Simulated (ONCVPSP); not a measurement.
**Building the ONCV potential for Pd (Z = 46) (PBE, scalar-relativistic).**

The input file (ONCVPSP 4.0.1):

```
# ATOM AND REFERENCE CONFIGURATION
# atsym  z   nc   nv     iexc    psfile
  Pd 46.00    6    3        4      upf
#
#   n    l    f
    1    0    2.00
    2    0    2.00
    2    1    6.00
    3    0    2.00
    3    1    6.00
    3    2   10.00
    4    0    2.00
    4    1    6.00
    4    2   10.00
#
# PSEUDOPOTENTIAL AND OPTIMIZATION
# lmax
    2
#
#   l,   rc,      ep,       ncon, nbas, qcut
    0    1.40    0.00    4    9    8.50
    1    1.70    0.00    5    8    8.80
    2    1.65    0.00    3    8    7.90
#
# LOCAL POTENTIAL
# lloc, lpopt,  rc(5),   dvloc0
    4    5    1.20    3.00
#
# VANDERBILT-KLEINMAN-BYLANDER PROJECTORs
# l, nproj, debl
    0    2    2.70
    1    3    3.40
    2    2    0.70
#
# MODEL CORE CHARGE
# icmod, fcfact, rcfact
    0    0.00    0.00
#
# LOG DERIVATIVE ANALYSIS
# epsh1, epsh2, depsh
   -5.00    5.00    0.04
#
# OUTPUT GRID
# rlmax, drl
    6.00    0.01
#
# TEST CONFIGURATIONS
# ncnf
    4
# nvcnf
#   n    l    f
    3
    4    0    2.00
    4    1    6.00
    4    2    9.00
#
    3
    4    0    2.00
    4    1    6.00
    4    2    8.00
#
    3
    4    0    2.00
    4    1    6.00
    4    2    7.00
#
    4
    4    0    2.00
    4    1    6.00
    4    2    8.00
    5    0    1.00
#
```

Command:

```bash
oncvpsp.x < Pd.dat > Pd.out
```

The program printed (shortened: citation, most of the input echo, consistency checks and plot data are left out):

```
ONCVPSP  (Optimized Norm-Conservinng Vanderbilt PSeudopotential)
scalar-relativistic version 4.0.1

#   n    l    f        energy (Ha)
    1    0    2.00    -8.8809807E+02
    2    0    2.00    -1.2966141E+02
    2    1    6.00    -1.1624568E+02
    3    0    2.00    -2.3374806E+01
    3    1    6.00    -1.8965080E+01
    3    2   10.00    -1.1962057E+01
    4    0    2.00    -3.1358850E+00
    4    1    6.00    -1.8815280E+00
    4    2   10.00    -1.4875187E-01

Reference configufation results
  iterations    33
  all-electron total energy (Ha)   -5.04589139D+03

Begin loop to  construct optimized pseudo wave functions
and semi-local pseudopoentials for all angular momenta

WARNING wellstate: negative energy specified for n= 5 l=  0
WARNING scattering state with energy  0.25000000
WARNING will be used for the first projector

   Wellstate for l =  0  n =  6
     eigenvalue =   0.2500
     asymptotic potential =   0.7500
     half-point radius =  8.4207

Calculating optimized projector #   1

 for l=   0

    Fraction of norm inside rc  0.909171
    Optimizing pswf for qcut=   8.49 a_B^-1,  ecut=  36.05 Ha
    Residual kinetic energy error=  1.18D-05 Ha

    Energy error per electron        Cutoff
         Ha          eV             Ha
         0.01000     0.27211       22.01
         0.00100     0.02721       27.75
         0.00010     0.00272       32.09
         0.00001     0.00027       38.76

Calculating optimized projector #   2

 for l=   0

    Fraction of norm inside rc  0.019571
    Optimizing pswf for qcut=   8.49 a_B^-1,  ecut=  36.05 Ha
    Residual kinetic energy error=  3.05D-06 Ha

    Energy error per electron        Cutoff
         Ha          eV             Ha
         0.01000     0.27211       13.33
         0.00100     0.02721       22.76
         0.00010     0.00272       28.99
         0.00001     0.00027       33.60

   Wellstate for l =  1  n =  6
     eigenvalue =   1.5185
     asymptotic potential =   2.0185
     half-point radius =  3.7612

   Wellstate for l =  1  n =  7
     eigenvalue =   4.9185
     asymptotic potential =   5.4185
     half-point radius =  3.0769

Calculating optimized projector #   1

 for l=   1

    Fraction of norm inside rc  0.941356
    Optimizing pswf for qcut=   8.81 a_B^-1,  ecut=  38.81 Ha
    Residual kinetic energy error=  2.27D-06 Ha

    Energy error per electron        Cutoff
         Ha          eV             Ha
         0.01000     0.27211       13.10
         0.00100     0.02721       17.01
         0.00010     0.00272       29.67
         0.00001     0.00027       35.21

Calculating optimized projector #   2

 for l=   1

    Fraction of norm inside rc  0.099132
    Optimizing pswf for qcut=   8.81 a_B^-1,  ecut=  38.81 Ha
    Residual kinetic energy error=  2.93D-06 Ha

    Energy error per electron        Cutoff
         Ha          eV             Ha
         0.01000     0.27211       11.79
         0.00100     0.02721       15.69
         0.00010     0.00272       29.22
         0.00001     0.00027       35.79

Calculating optimized projector #   3

 for l=   1

    Fraction of norm inside rc  0.121020
    Optimizing pswf for qcut=   8.81 a_B^-1,  ecut=  38.81 Ha
    Residual kinetic energy error=  2.86D-05 Ha

    Energy error per electron        Cutoff
         Ha          eV             Ha
         0.01000     0.27211       13.62
         0.00100     0.02721       27.18
         0.00010     0.00272       35.66
         0.00001     0.00027       44.49

   Wellstate for l =  2  n =  5
     eigenvalue =   0.5512
     asymptotic potential =   1.0512
     half-point radius =  4.8515

Calculating optimized projector #   1

 for l=   2

    Fraction of norm inside rc  0.636413
    Optimizing pswf for qcut=   7.89 a_B^-1,  ecut=  31.12 Ha
    Residual kinetic energy error=  1.11D-05 Ha

    Energy error per electron        Cutoff
         Ha          eV             Ha
         0.01000     0.27211       19.41
         0.00100     0.02721       24.17
         0.00010     0.00272       27.78
         0.00001     0.00027       31.69

Calculating optimized projector #   2

 for l=   2

    Fraction of norm inside rc  0.106296
    Optimizing pswf for qcut=   7.89 a_B^-1,  ecut=  31.12 Ha
    Residual kinetic energy error=  4.81D-06 Ha

    Energy error per electron        Cutoff
         Ha          eV             Ha
         0.01000     0.27211       16.84
         0.00100     0.02721       22.40
         0.00010     0.00272       26.62
         0.00001     0.00027       30.12

Construct Vanderbilt / Kleinmman-Bylander projectors

B matrix Hermiticity error, ll=   0
   1   2   -2.8276E-04

  Orthonormal projector coefficients  1.3652E+01  1.2057E+00

B matrix Hermiticity error, ll=   1
   1   2   -4.1552E-04
   1   3    8.1204E-04
   2   3    2.3002E-04

  Orthonormal projector coefficients -7.1967E+00  4.7305E+00  5.4915E-01

B matrix Hermiticity error, ll=   2
   1   2    6.4252E-05

  Orthonormal projector coefficients -1.1002E+00 -4.1650E-01

Pseudoatom total energy -127.601525

Diagnostic tests using Vanderbilt-Kleinman-Bylander pseudopotentials
  1 or more projectors used as specified by nproj input data

   l    rcore       rmatch      e in        delta e   norm test  slope test

   0   1.4010068   1.4435444  -3.1358850   0.0000188   1.0001229   1.0001245
   0   1.4010068   1.4435444   0.2500000   0.0000880   1.0005493   1.0005493

   1   1.7067645   1.7585856  -1.8815280  -0.0000907   1.0003379   1.0003054
   1   1.7067645   1.7585856   1.5184720  -0.0000027   1.0001826   1.0001826
   1   1.7067645   1.7585856   4.9184720   0.0000663   1.0003885   1.0003885

   2   1.6564705   1.7067645  -0.1487519  -0.0000039   1.0000927   1.0000934
   2   1.6564705   1.7067645   0.5512481  -0.0000186   1.0001954   1.0001954

 Testing for bound ghosts
   n   l    E NL Schr. Eq   E Basis Diag.   E Cutoff

   1   0       -3.135866       -3.135864    178.44

   2   1       -1.881619       -1.881617    136.29

   3   2       -0.148756       -0.144033    125.52

 Testing for highly-localized positive-energy ghosts
       l    <radius>/rc     E Basis Diag.   E Cutoff

       0        0.808663       16.496714    178.44  WARNING - GHOST(+)

       1        0.979185       14.359678    136.29  WARNING - GHOST(+)

Test configuration 0

   n   l     f        eae           eps        diff
   1   0  2.0000 -888.09806789
   2   0  2.0000 -129.66141268
   2   1  6.0000 -116.24568379
   3   0  2.0000  -23.37480635
   3   1  6.0000  -18.96507966
   3   2 10.0000  -11.96205705
   4   0  2.0000   -3.13588497   -3.13586618    1.88D-05
   4   1  6.0000   -1.88152800   -1.88161869   -9.07D-05
   4   2 10.0000   -0.14875187   -0.14875579   -3.92D-06

    Total energies and differences
      AE_ref= -5.04589139D+03  AE_tst= -5.04589139D+03  dif=  0.00D+00
      PS_ref= -1.27601525D+02  PS_tst= -1.27601525D+02  dif= -2.56D-13
      PSP excitation error=  2.56D-13

Test configuration 1

   n   l     f        eae           eps        diff
   1   0  2.0000 -888.51456186
   2   0  2.0000 -130.08003669
   2   1  6.0000 -116.66409995
   3   0  2.0000  -23.79386541
   3   1  6.0000  -19.38414227
   3   2 10.0000  -12.38120523
   4   0  2.0000   -3.55297633   -3.55262991    3.46D-04
   4   1  6.0000   -2.29556440   -2.29548148    8.29D-05
   4   2  9.0000   -0.53705891   -0.53706908   -1.02D-05

    Total energies and differences
      AE_ref= -5.04589139D+03  AE_tst= -5.04555641D+03  dif=  3.35D-01
      PS_ref= -1.27601525D+02  PS_tst= -1.27266535D+02  dif=  3.35D-01
      PSP excitation error= -8.57D-06

Test configuration 2

   n   l     f        eae           eps        diff
   1   0  2.0000 -889.03136842
   2   0  2.0000 -130.60102612
   2   1  6.0000 -117.18479811
   3   0  2.0000  -24.31259753
   3   1  6.0000  -19.90287743
   3   2 10.0000  -12.90042856
   4   0  2.0000   -4.06011143   -4.05920206    9.09D-04
   4   1  6.0000   -2.79643687   -2.79607283    3.64D-04
   4   2  8.0000   -1.00419901   -1.00404232    1.57D-04

    Total energies and differences
      AE_ref= -5.04589139D+03  AE_tst= -5.04479134D+03  dif=  1.10D+00
      PS_ref= -1.27601525D+02  PS_tst= -1.26501787D+02  dif=  1.10D+00
      PSP excitation error=  3.09D-04

Test configuration 3

psatom: WARNING lschvkbb convergence error n,l,iter=   3   2   3
ea(ii),et,emin,emax -1.487558E-01 -1.636314E-01 -1.636314E-01 -1.636314E-01
run_config: WARNING for fully non-local PS atom, stg. 1
 WARNING no output for configuration 4

Test configuration 4

   n   l     f        eae           eps        diff
   1   0  2.0000 -888.67833304
   2   0  2.0000 -130.25294607
   2   1  6.0000 -116.83643350
   3   0  2.0000  -23.96372336
   3   1  6.0000  -19.55402026
   3   2 10.0000  -12.55189746
   4   0  2.0000   -3.71002347   -3.70855249    1.47D-03
   4   1  6.0000   -2.44614458   -2.44548481    6.60D-04
   4   2  8.0000   -0.66044001   -0.66026019    1.80D-04
   5   0  1.0000   -0.45763772   -0.45765556   -1.78D-05

    Total energies and differences
      AE_ref= -5.04589139D+03  AE_tst= -5.04539012D+03  dif=  5.01D-01
      PS_ref= -1.27601525D+02  PS_tst= -1.27100684D+02  dif=  5.01D-01
      PSP excitation error=  4.28D-04
```

The run took about 3 s on one core of a shared server CPU.
